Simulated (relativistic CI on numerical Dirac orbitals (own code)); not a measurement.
# Calculated levels, Ts80+

Computed by Dirac-Coulomb-Breit CI, orbitals from a KLI potential per configuration, a model potential for QED, unscaled Slater integrals (own radial code, finite nucleus).

CI space (outside the closed core [Ar] 3d10): 4s2 4p6 4d, 4s2 4p6 4f, 4s2 4p5 4d2, 4s2 4p5 4d 4f, 4s 4p6 4d2, 4s 4p6 4d 4f, 4s2 4p6 5s, 4s2 4p6 5p, 4s2 4p5 4d 5s, 4s2 4p6 5d, 4s2 4p6 5f, 4s2 4p6 5g, 4s2 4p5 4d 5p, 4s 4p6 4f 5s, 4p6 4d2 4f, 4s2 4p6 6s, 4s2 4p5 4d 5d, 4p6 4d3, 4p5 4d4, 4p5 4d3 4f, 4p6 4d 4f2, 4p6 4f3, 4p5 4d2 4f2, 4p5 4d 4f3, 4p6 4f2 5s, 4s 4p6 4f2, 4s 4p5 4f3, 4s 4p6 4f 5p, 4s 4p5 4f2 5p, 4p6 4f2 5p. Double excitations out of closed p, d and f shells are left out; levels of such configurations are missing from the list, as are those of other unlisted configurations, and high levels can miss mixing partners. These lack a partner that the ground configuration has and come out too high: 4s2 4p5 4d 5s, 4s2 4p5 4d 5p, 4s2 4p5 4d 5d, 4s2 4p6 5d, 4s2 4p6 5f.

The lowest level is 4s2 4p6 4d 2D_3/2, with 100 % of that term; Hund's rules for 4s2 4p6 4d give 2D with J = 3/2, in agreement.

```csv
No.,Configuration,Term,J,E (Ry),%,Lifetime (s)
1,4s2 4p6 4d,2D,3/2,0.0000,100,
2,4s2 4p6 4d,2D,5/2,14.9449,100,2.14e-08
3,4p5 4d2(3F),4D°,3/2,23.6531,33,6.60e-11
4,4p5 4d2(3F),4D°,1/2,24.0568,75,9.71e-12
5,4p5 4d2(3F),4F°,5/2,24.2108,31,1.81e-11
6,4p5 4d2(3F),2G°,7/2,24.2964,36,2.43e-07
7,4p5 4d2(1S),2P°,3/2,25.6291,37,4.42e-11
8,4p5 4d2(3F),4D°,5/2,38.1409,46,3.62e-10
9,4p5 4d2(3F),4G°,9/2,38.5363,69,1.54e-08
10,4p5 4d2(3F),4F°,7/2,38.7244,43,2.22e-11
11,4p5 4d2(3F),4D°,3/2,39.0414,47,9.76e-12
12,4p5 4d2(3P),4P°,5/2,39.0754,36,1.89e-11
13,4p5 4d2(1G),2H°,11/2,39.1705,77,8.55e-06
14,4p5 4d2(3F),2G°,7/2,39.2636,45,4.01e-10
15,4p5 4d2(3P),2S°,1/2,39.6014,37,1.79e-09
16,4p5 4d2(1G),2G°,7/2,39.9696,35,5.12e-11
17,4p5 4d2(3P),4D°,5/2,40.0006,47,2.10e-11
18,4p5 4d2(3P),4S°,3/2,40.2418,39,3.43e-11
19,4p5 4d2(1G),2G°,9/2,40.3006,66,4.27e-07
20,4p5 4d2(1G),2F°,5/2,40.6067,44,9.78e-13
21,4p5 4d2(3F),2D°,3/2,42.1827,48,1.39e-13
22,4p5 4d2(3P),2P°,1/2,42.7997,74,1.25e-13
23,4s2 4p6 4f,2F°,5/2,44.9719,56,9.16e-14
24,4s2 4p6 4f,2F°,7/2,47.6447,95,1.44e-12
25,4p5 4d2(3F),4G°,11/2,53.4019,77,1.14e-08
26,4p5 4d2(1D),2D°,5/2,53.8544,53,3.12e-10
27,4p5 4d2(3F),4F°,9/2,54.0877,53,1.07e-08
28,4p5 4d2(1D),2F°,7/2,54.4155,49,1.65e-12
29,4p5 4d2(1D),2P°,1/2,54.6904,60,9.41e-11
30,4p5 4d2(1S),2P°,3/2,56.0658,54,6.73e-10
```

Energies count from the lowest computed level; ° marks odd parity; lifetimes are radiative, by E1, M1, E2, M2, E3 decay to levels of this space only. Percentages are summed over parent terms; the parents shown are those of the largest component, closed shells are left out there.

The mean weight of the leading LS term, summed over parents, in these 30 levels is 55 %, and that of the leading jj configuration (from the same eigenvectors) 97 %, so jj coupling describes them better and the LS labels are nominal.

At this charge energies of transitions that change n are usually good to better than 1 %, and those within a shell (Δn = 0) to a few per cent.

LS names give the leading component of a level, which can be under half, so a name can repeat, a term be missing and a line seem to break the LS rules.

The run behind this needed 12 s on one thread of Arm Neoverse V2. The host was shared with other jobs, which can slow a run.
